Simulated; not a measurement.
# Isomers

Structures of C$_{2}$H$_{2}$OSe, singlet, relaxed at PBE0-D4/def2-TZVP (vibrations not checked; lower isomers may exist, and structures with a doubtful reference or unclear bonds are left out). Program: an electronic-structure code. Basis: def2-TZVPP. Cores are frozen in the correlated methods. Filled d shells of the heavier atoms are correlated. The def2 sets are not built for correlating such inner shells, so the correlated values are less sure here. B3LYP uses VWN-RPA correlation.

Rank them by CCSD(T) energy, lowest first, and give each one's height above the lowest. Links in brackets join atoms within 1.22 times the sum of their covalent radii (1.1 for two metals). (Judge from chemistry; the value comes from the calculation.)
A.
C₂H₂OSe ([O][C]1[CH2][Se]1)
```
6
angstrom
C 0.0518 -0.3298 -0.3208
C 0.1343 0.4533 0.8921
Se 0.7184 -1.4540 1.1001
O -0.2264 -0.3509 -1.4645
H 0.9287 1.1898 0.9666
H -0.7937 0.7090 1.3943
```
B.
C₂H₂OSe ([O][C][CH][SeH])
```
6
angstrom
O 1.5182 -0.8654 -1.0824
C 0.8140 -0.3048 -0.3598
C -0.0072 0.3195 0.4493
Se -1.8481 -0.0703 0.2174
H 0.3599 0.9692 1.2295
H -2.1682 1.0636 -0.6715
```
C.
C₂H₂OSe ([OH2][C][C][Se])
```
6
angstrom
O 1.9960 -0.4712 -0.2905
C 0.8416 0.2456 0.4227
C -0.3134 -0.0944 -0.0286
Se -1.9565 -0.3935 -0.4482
H 2.7106 -0.5346 0.3575
H 1.7440 -1.3652 -0.5848
```
D.
C₂H₂OSe ([OH][C]1[CH][Se]1)
```
6
angstrom
C -0.0053 -0.5015 -0.1921
C 0.1357 0.2924 0.7961
Se 0.5567 -1.6229 1.2912
O -0.3216 -0.6288 -1.4617
H -0.2494 -1.5543 -1.7181
H 0.1221 1.2439 1.2895
```

By the calculation: A (0.00 kcal/mol), B (1.81 kcal/mol), D (38.17 kcal/mol), C (90.48 kcal/mol). Heights count from the lowest.

Do PBE-D4, r2SCAN-D4, PBE0-D4, B3LYP-D4, wB97M-V, HF, MP2 give the same order? (A judgement: the text doesn't fix the answer.)

The calculation gives: Lowest first: wB97M-V B < A < D < C; HF B < A < D < C. The others agree with CCSD(T).

No T1 diagnostic of these runs exceeds 0.022. The restricted Hartree–Fock reference is unstable towards an unrestricted one at one or more of these structures.

For scale, one of the runs: CCSD(T)/def2-TZVPP, 169 basis functions, launched by `dft run in.yaml --threads 2 --pin off --events-out ev --progress --plain --max-ram 4352MiB`. The run took 84 s on 2 CPU threads of an Arm Neoverse V1 (shared host), with 1.5 GiB of host memory at its peak.
